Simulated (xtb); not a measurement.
Here is a job for xtb.
```
$ xtb mol.xyz --gfn 2 --uhf 2 --opt vtight --json

# file mol.xyz
6

B     -0.70639021     0.01019942    -0.00109513
N      0.72955613    -0.03011939     0.01559081
H     -1.29420367    -0.97114796    -0.00944263
H     -1.23769403     1.09131915     0.02460815
H      1.30063880     0.75627533     0.03692592
H      1.19864162    -0.92581342     0.01530996
```

Problem. What total energy at the end of the optimisation does GFN2-xTB (xtb 6.7.1) give?

Solution. -6.0374 Eh

Problem. Estimate the dipole moment that GFN2-xTB returns for this input.

Solution. 1.80 D
